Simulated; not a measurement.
Ce LII, 7 electrons, occupied as [He] 2s1 2p3 3s1 (not the ground configuration).

All-electron calculation, scalar-relativistic Kohn-Sham, PBE, spin-polarised, spherical densities, finite nucleus; open shells are filled with parallel spins first (spin-orbit coupling, left out, can overturn this in heavy ions); Fermi nuclear charge, rms radius 4.8771 fm. Program: a radial shooting solver on a logarithmic mesh with Libxc functionals.

Energy parts (Ry):
| part | energy |
|---|---|
| total | -10471.3121 |
| kinetic | 11347.9648 |
| electron-nucleus | -22269.9526 |
| Hartree | 598.4954 |
| exchange-correlation | -147.8197 |

Orbitals (lengths in bohr, moments of r in powers of bohr; r(max) is where P^2 peaks; r(90%) holds 90 % of the orbital's charge):
orbital  occ.  eigenvalue (Ry)  <1/r>  r(90%)   r(max)
1s up       1        -3307.170  63.46  0.0442  0.01572
1s down     1        -3302.608  63.50  0.0441  0.01572
2s up       1        -775.3126  15.29   0.155  0.08684
2p up       3        -734.2542  14.43   0.142  0.06929
3s up       1        -327.4623  6.453   0.342   0.2263
3p up       0        -314.9444  6.196   0.334   0.2156
4s up       0        -178.8991  3.534   0.603   0.4376

The highest occupied level is 3s up at -4455.4 eV. The density falls to 0.001 e/bohr^3 at r = 0.61 bohr. The electron density at the nucleus is 3.759e+05 e/bohr^3 (large components only). Summed over all electrons, <r^2> = 0.1051 bohr^2, which gives a Langevin (diamagnetic) susceptibility term of -0.0832 x 10^-6 cm^3/mol. The spin density at the nucleus is 28945 e/bohr^3 (1s -195, 2s 22780, 3s 6361). Spin moment in Bohr magnetons: 5.

Time and hardware: the run behind this took 0.08 s of wall time on one thread (processor not recorded).
